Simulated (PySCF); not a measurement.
# Simulated characterisation data

Computed data (PySCF 2.14.0 with density-fitted response routines): geometry: GFN2-xTB, shielding tensors at PBE0/pcSseg-1 (GIAO). Rapidly exchanging positions averaged, a single conformation, no solvent model, no relativistic terms.

δ = σ(ref) − σ, references computed at the same level: ¹H (σref 31.72) and ¹³C (σref 186.93) against TMS. Splittings of carbon signals by F and P are missing where no couplings were computed. Where no couplings were computed, multiplicities follow the n + 1 count of equivalent neighbours, and m marks all less simple cases (inequivalent or close neighbours, rings, F or P nearby). Shifts are as computed. Against solution values, carbons near 30 ppm lie about +3 ppm off and those near 130 ppm about +5 ppm; carbons on Cl a further +6 ppm. Of 1211 compounds with measured shifts, 218 miss one by over three times the rms of a fit or turn the order of signals round; such compounds aren't used in these exercises. Carbons bonded to Cl come out too deshielded.

**1.** SMILES C[C@H]([SiH3])[SiH2]/C(C#N)=C\F, C$_{5}$H$_{10}$FNSi$_{2}$. ¹H NMR (500 MHz, computed): δ 7.78 (m, 1H), 4.65 (m, 1H), 4.49 (m, 1H), 3.90 (d, 3H), 1.35 (d, 3H), 0.66 (m, 1H). ¹³C{¹H} NMR (computed): δ 180.8 (CH), 120.0 (C), 98.1 (C), 13.9 (CH3), 0.1 (CH).

**2.** SMILES CO[C@]12C=C[C@]3(F)[C@H]1[C@@H]32, C$_{7}$H$_{7}$FO. ¹H NMR (500 MHz, computed): δ 6.16 (m, 1H), 6.12 (m, 1H), 4.34 (m, 2H), 3.48 (s, 3H). ¹³C{¹H} NMR (computed): δ 136.3 (CH), 136.1 (CH), 83.3 (C), 71.0 (C), 61.5 (CH3), 57.2 (CH).

**3.** SMILES C(C(C)(C)C#N)Cl, C$_{5}$H$_{8}$ClN. ¹H NMR (500 MHz, computed): δ 3.72 (s, 2H), 1.45 (s, 6H). ¹³C{¹H} NMR (computed): δ 127.8 (C), 58.7 (CH2), 31.5 (C), 25.8 (CH3).

Timing: 3 timed runs behind this (PBE0/pcSseg-1 NMR shielding; inputs of 15 to 19 atoms) took 28 to 47 s of wall time each, on one thread of various AMD EPYC and Arm Neoverse processors. The hosts were shared, so the times are rough.
